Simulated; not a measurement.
## Nudged elastic band run: B2H4O2S

Input:

```yaml
crystal:
  periodic: [false, false, false]
  atoms:
    - { symbol: O, position_ang: [-0.008704, 0.582288, 1.431209] }
    - { symbol: B, position_ang: [0.610944, 0.120777, 0.280003] }
    - { symbol: O, position_ang: [1.979701, 0.011231, 0.379167] }
    - { symbol: B, position_ang: [-0.129966, -0.303077, -1.156017] }
    - { symbol: S, position_ang: [-1.84016, -0.590405, -1.339906] }
    - { symbol: H, position_ang: [-1.00457, 0.628685, 1.263389] }
    - { symbol: H, position_ang: [2.227363, 0.299631, 1.322145] }
    - { symbol: H, position_ang: [0.479046, -0.434715, -2.144979] }
    - { symbol: H, position_ang: [-2.225153, -0.360813, -0.052211] }
basis:
  gaussian: { orbitals: STO-3G }
hamiltonian:
  xc: r2scanh
neb:
  order_check: false
  images: 5
  f_tol: 0.03
  max_iterations: 60
  initial_path: idpp
  final_atoms:
    - { symbol: O, position_ang: [0.24047962, 0.59611427, 1.67206289] }
    - { symbol: B, position_ang: [0.6788926, 0.16007932, 0.4312501] }
    - { symbol: O, position_ang: [2.04881107, 0.14209904, 0.28856994] }
    - { symbol: B, position_ang: [-0.28584372, -0.32323686, -0.84494892] }
    - { symbol: S, position_ang: [-2.02048764, -0.24103782, -0.66769763] }
    - { symbol: H, position_ang: [-0.76923166, 0.57401933, 1.6742932] }
    - { symbol: H, position_ang: [2.43557477, 0.47087973, 1.16947813] }
    - { symbol: H, position_ang: [0.15386918, -0.71582132, -1.85342986] }
    - { symbol: H, position_ang: [-2.39356321, -0.70949368, -1.88677785] }
```

Launched with:

```bash
$ dft run input.yaml --threads 1 --pin off --max-ram 2048MiB --backend cpu --events-out ev --progress --plain --runs-dir out
```

Output, in part (warnings, iteration lines, the closing report on the highest movable image, with atoms numbered from 0):

```
NEB end point (image 0): max|allowed force component| = 1.005e-2 eV/Å (the criterion of neb.relax_end_points is 1.000e-2)
NEB end point (image 6): max|allowed force component| = 5.758e-3 eV/Å (the criterion of neb.relax_end_points is 1.000e-2)
NEB iter   1: max|band force component| = 3.290e0 eV/Å  barrier→ = 1.5019 eV  barrier← = 1.5203 eV  Δτ_max = 0.1931 Å  (162 SCF iters)
NEB iter   2: max|band force component| = 1.187e0 eV/Å  barrier→ = 1.2790 eV  barrier← = 1.2973 eV  Δτ_max = 0.1346 Å  (144 SCF iters)
NEB iter   3: max|band force component| = 5.825e-1 eV/Å  barrier→ = 1.1825 eV  barrier← = 1.2009 eV  Δτ_max = 0.1288 Å  (130 SCF iters)
NEB iter   4: max|band force component| = 6.174e-1 eV/Å  barrier→ = 1.1151 eV  barrier← = 1.1334 eV  Δτ_max = 0.0645 Å  (129 SCF iters)
NEB iter   5: max|band force component| = 4.133e-1 eV/Å  barrier→ = 1.0723 eV  barrier← = 1.0906 eV  CI = image 3  Δτ_max = 0.0646 Å  (132 SCF iters)
NEB iter   6: max|band force component| = 3.330e-1 eV/Å  barrier→ = 1.1113 eV  barrier← = 1.1296 eV  CI = image 3  Δτ_max = 0.1292 Å  (132 SCF iters)
NEB iter   7: max|band force component| = 2.883e-1 eV/Å  barrier→ = 1.1434 eV  barrier← = 1.1617 eV  CI = image 3  Δτ_max = 0.0623 Å  (132 SCF iters)
NEB iter   8: max|band force component| = 1.444e-1 eV/Å  barrier→ = 1.1440 eV  barrier← = 1.1623 eV  CI = image 3  Δτ_max = 0.0200 Å  (133 SCF iters)
NEB iter   9: max|band force component| = 6.855e-2 eV/Å  barrier→ = 1.1431 eV  barrier← = 1.1615 eV  CI = image 3  Δτ_max = 0.0119 Å  (131 SCF iters)
NEB iter  10: max|band force component| = 3.080e-2 eV/Å  barrier→ = 1.1429 eV  barrier← = 1.1613 eV  CI = image 3  Δτ_max = 0.0040 Å  (123 SCF iters)
NEB iter  11: max|band force component| = 1.824e-2 eV/Å  barrier→ = 1.1429 eV  barrier← = 1.1612 eV  CI = image 3  Δτ_max = 0.0000 Å  (226 SCF iters)
Total energy: -16152.25013177 eV, -593.5842439543 hartree
Atom 0 at    -0.005837     1.046363     1.058487 Å, force    -0.018098     0.003269    -0.006679 eV/Å
Atom 1 at     0.723141     0.227975     0.228044 Å, force     0.003289    -0.008042     0.001045 eV/Å
Atom 2 at     2.075985     0.083950     0.434816 Å, force     0.000051     0.001852     0.000652 eV/Å
Atom 3 at    -0.157179    -0.526262    -0.982163 Å, force     0.004100     0.008857    -0.005782 eV/Å
Atom 4 at    -1.962303    -0.114873    -0.807573 Å, force    -0.002329    -0.002322     0.003571 eV/Å
Atom 5 at    -0.967227     0.948478     0.679315 Å, force     0.011724    -0.001565     0.005565 eV/Å
Atom 6 at     2.315050     0.660553     1.235957 Å, force     0.003664    -0.000891    -0.000173 eV/Å
Atom 7 at     0.202305    -1.193132    -1.880505 Å, force    -0.000022    -0.002912     0.002372 eV/Å
Atom 8 at    -2.135435    -1.179450     0.016424 Å, force    -0.002378     0.001753    -0.000571 eV/Å
Dipole moment:    -0.168346    -0.040281     0.180973 e Å
```

The run converged. A vibrational analysis at the climbing image gives one clearly imaginary mode, 659i cm⁻¹: a first-order saddle point. Limits of this set-up: minimal basis.

Final band (atoms are numbered from 1 in the order of the input):

```tsv
image	path coordinate (Å)	energy (eV)	dihedral B2–B4–S5–H9 (°)
0	0.00	0.00	0
1	0.55	0.08	-18
2	1.10	0.70	-56
3	1.64	1.14	-89
4	2.35	0.72	-125
5	3.06	0.14	-161
6	3.78	-0.02	-180
```

Run time: 2.4 min on 1 thread of Arm Neoverse V2, on a shared host, peak memory 0.11 GiB.
